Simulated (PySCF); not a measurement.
CuI, singlet, geometry from GFN2-xTB (such geometries of metal compounds can be far from the true shape) (core potentials on I), atoms displaced at random by about 0.08 Å a coordinate.

PySCF was given this input:
```python
from pyscf import gto, scf, dft

mol = gto.M(
    atom='''
Cu   -0.018047    0.110586   -1.579729
I    -0.134874    0.016970    0.829274
''',
    basis='def2-svp',
    ecp={'I': 'def2-svp'},
    charge=0,
    spin=0,
    verbose=4,
)

mf = dft.RKS(mol)
mf.xc = 'pbe'
mf.kernel()
g = mf.nuc_grad_method()
grad = g.kernel()
```

**Question.** What does this run give for the Mulliken (on the basis functions themselves) charges in atom order, total energy, number of basis functions, HOMO-LUMO gap, HOMO energy, nuclear repulsion energy?

**Answer.** 
```json
{
  "Mulliken (on the basis functions themselves) charges in atom order": "Cu1 0.25, I2 -0.25",
  "total_energy": "-52728.9156 eV",
  "number_of_basis_functions": "57",
  "HOMO-LUMO gap": "1.73 eV",
  "HOMO energy": "-5.17 eV",
  "nuclear_repulsion_energy": "158.9516 Eh"
}
```

**Question.** Roughly what does it cost on one core?

**Answer.** very roughly 10 core-seconds.
